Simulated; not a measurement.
Basis-set series for CH$_{8}$GaNSi (`C[SiH](N)[GaH2]`). The species carries charge 0 and has multiplicity 1. The structure was optimised at the PBE0-D4/def2-TZVP level. It is one conformer, not always the lowest.

```json
{"functional": "PBE0-D4", "basis": "def2-TZVPP", "functions": "264", "energy (Eh)": "-2311.60217", "HOMO (eV)": "-6.91", "LUMO (eV)": "-1.87"}
{"functional": "PBE0-D4", "basis": "def2-QZVPP", "functions": "513", "energy (Eh)": "-2311.66180", "HOMO (eV)": "-6.94", "LUMO (eV)": "-1.90"}
{"functional": "ωB97M-V", "basis": "def2-TZVPP", "functions": "264", "energy (Eh)": "-2311.90163", "HOMO (eV)": "-9.01", "LUMO (eV)": "-0.17"}
{"functional": "ωB97M-V", "basis": "def2-QZVPP", "functions": "513", "energy (Eh)": "-2311.95945", "HOMO (eV)": "-9.03", "LUMO (eV)": "-0.29"}
```

(1) Give the rows for def2-SVP. (An estimate is asked.)

Answers

(1) The program gave:
```json
{"functional": "PBE0-D4", "basis": "def2-SVP", "functions": "118", "energy (Eh)": "-2311.13599", "HOMO (eV)": "-6.78", "LUMO (eV)": "-1.81"}
{"functional": "ωB97M-V", "basis": "def2-SVP", "functions": "118", "energy (Eh)": "-2311.42938", "HOMO (eV)": "-8.88", "LUMO (eV)": "-0.09"}
```

Scalar relativity is left out up to krypton.

Wall-clock times of runs on this molecule (12 atoms): PBE0-D4/def2-SVP single point, 1.6 s; wB97M-V/def2-SVP single point, 7 s; B97M-V/def2-TZVPP single point, 11 s; wB97M-V/def2-TZVPP single point, 16 s; wB97M-V/def2-QZVPP single point, 27 s; PBE0-D4/def2-TZVP vibrational analysis, 2.8 min. They ran on 4 threads of Arm Neoverse V1. The hosts were shared, and the program was a development build.
